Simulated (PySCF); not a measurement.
# Electric field gradients and quadrupole coupling constants

Species: Cu(CNMe)(CF3), C₃H₃CuF₃N (singlet state).
Structure used (PBE0-D3(BJ)/def2-SVP), in Å, numbered top down from 1:
```xyz
11
C3H3CuF3N angstrom
Cu     0.0131   -0.0224   -1.2804
C      0.0046   -0.0367    0.5652
N     -0.0009   -0.0346    1.7292
C     -0.0080   -0.0265    3.1358
H     -0.9159    0.4750    3.5000
H      0.8756    0.5104    3.5088
H      0.0085   -1.0587    3.5138
C      0.0261    0.0144   -3.2448
F     -1.0593   -0.5634   -3.8284
F      1.0921   -0.6176   -3.8072
F      0.0623    1.2746   -3.7611
```

Field gradients from the PBE0/pcSseg-1 (pcSseg-2 on Cu) density (PySCF, non-relativistic), principal values in atomic units, ordered |Vxx| ≤ |Vyy| ≤ |Vzz|:

| atom | Vxx | Vyy | Vzz |
| --- | --- | --- | --- |
| Cu1 | 0.7535 | 0.7564 | -1.5098 |
| N3 | -0.0620 | -0.0622 | 0.1242 |

Q: Find the asymmetry η = (Vxx − Vyy)/Vzz and the couplings χ = eQV/h (234.96 MHz × Q in barn × V in au), with Q(63Cu) = −0.22 b, Q(14N) = 0.02044 b.

A: 
```csv
atom,environment,nucleus,η,χzz (MHz),χxx (MHz),χyy (MHz)
Cu1,copper bonded to 2 C,63Cu,0.00,78.05,-38.95,-39.10
N3,nitrogen bonded to 2 C,14N,0.00,0.597,-0.298,-0.299
```

The gradient is axial or nearly so (η below 0.05) at Cu1 and N3. 

Q: What is Vzz at N3 in SI units (1 au = 9.71736 × 10²¹ V/m²)?

A: 0.1242 au = 1.207 × 10²¹ V/m².

Q: And the gradient at the other heavy atoms, for which no coupling is worked out here?

A: 
```
atom                  environment  Vzz (au)     η
  C2    carbon bonded to Cu and N    -0.668  0.00
  C4   carbon bonded to N and 3 H     0.428  0.00
  C8  carbon bonded to Cu and 3 F    -0.628  0.00
  F9         fluorine bonded to C     2.728  0.07
 F10         fluorine bonded to C     2.726  0.07
 F11         fluorine bonded to C     2.724  0.07
```

Q: What couplings would deuterons (Q(2H) = 0.00286 b) have in place of the hydrogens, at this geometry?

A: 
```
atom  bonded to  bond length (Å)  Vzz (au)     η  χzz (kHz)
  H5         C4            1.099    0.2817  0.08        189
  H6         C4            1.099    0.2818  0.08        189
  H7         C4            1.099    0.2817  0.08        189
```

Geometry: PBE0-D3(BJ)/def2-SVP; no solvent, vibrations or thermal averaging. The small basis limits the accuracy of the gradients. Field gradients at transition-metal nuclei can change strongly with the functional.

Run time: the PBE0/pcSseg-1 Cu:pcSseg-2 NMR shielding run behind this (11 atoms in its input) took 42 s of wall time on one thread of Arm Neoverse V1, with a peak memory of 1 GiB. The host was shared with other jobs.
